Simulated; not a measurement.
RuCp2 (C10H10Ru). Total charge 0; triplet. Geometry PBE-D4/def2-SVP; atoms count from 1.

```csv
atom,x (Å),y (Å),z (Å)
Ru1,0.002,-0.003,0.001
C2,1.910,0.833,0.749
C3,1.195,0.265,1.855
C4,0.011,1.074,2.063
C5,0.075,2.219,1.208
C6,1.153,1.986,0.297
H7,2.878,0.507,0.351
H8,1.503,-0.590,2.470
H9,-0.738,0.900,2.846
H10,-0.684,3.007,1.124
H11,1.449,2.646,-0.528
C12,-1.154,-0.259,-1.867
C13,-1.913,-0.808,-0.781
C14,-1.195,-1.973,-0.302
C15,-0.098,-2.237,-1.182
C16,0.017,-1.099,-2.040
H17,-1.428,0.595,-2.499
H18,-2.882,-0.455,-0.408
H19,-1.527,-2.619,0.521
H20,0.638,-3.043,-1.073
H21,0.788,-0.948,-2.806
```

In the def2 sets Ru takes a core potential; there is no spin–orbit coupling. At PBE0-D4/def2-TZVP a singlet of charge 0 lies 2.59 eV below the triplet, each at its own geometry.

Estimate the Mulliken populations from the PBE0/def2-TZVP orbitals of the program.


```
atom  charge (e)  spin (α − β)  d electrons
 Ru1        0.54          1.73         6.60
  C2       -0.23          0.01            –
  C3       -0.23          0.02            –
  C4       -0.18         -0.08            –
  C5       -0.11          0.27            –
  C6       -0.19         -0.08            –
  H7        0.14          0.00            –
  H8        0.14          0.00            –
  H9        0.13          0.00            –
 H10        0.13         -0.02            –
 H11        0.13          0.00            –
 C12       -0.23          0.01            –
 C13       -0.23          0.02            –
 C14       -0.18         -0.08            –
 C15       -0.11          0.27            –
 C16       -0.19         -0.08            –
 H17        0.14          0.00            –
 H18        0.14          0.00            –
 H19        0.13          0.00            –
 H20        0.13         -0.02            –
 H21        0.13          0.00            –
```
Mulliken values depend strongly on the basis.

Where does the spin sit?

Summed by element: Ru 1.73, C 0.30, H -0.02, of 2 unpaired in all. Largest on single atoms: Ru1 1.73, C15 0.27, C5 0.27.

And the Mayer bond orders between heavy atoms (over 0.3)?

Ru1–C2 0.40 (2.21 Å); Ru1–C3 0.40 (2.22 Å); Ru1–C4 0.38 (2.33 Å); Ru1–C6 0.39 (2.32 Å); Ru1–C12 0.40 (2.21 Å); Ru1–C13 0.40 (2.22 Å); Ru1–C14 0.38 (2.32 Å); Ru1–C16 0.39 (2.32 Å); C2–C3 1.29 (1.43 Å); C2–C6 1.18 (1.45 Å); C3–C4 1.19 (1.45 Å); C4–C5 1.28 (1.43 Å); C5–C6 1.28 (1.43 Å); C12–C13 1.29 (1.43 Å); C12–C16 1.18 (1.45 Å); C13–C14 1.19 (1.45 Å); C14–C15 1.28 (1.43 Å); C15–C16 1.28 (1.43 Å).
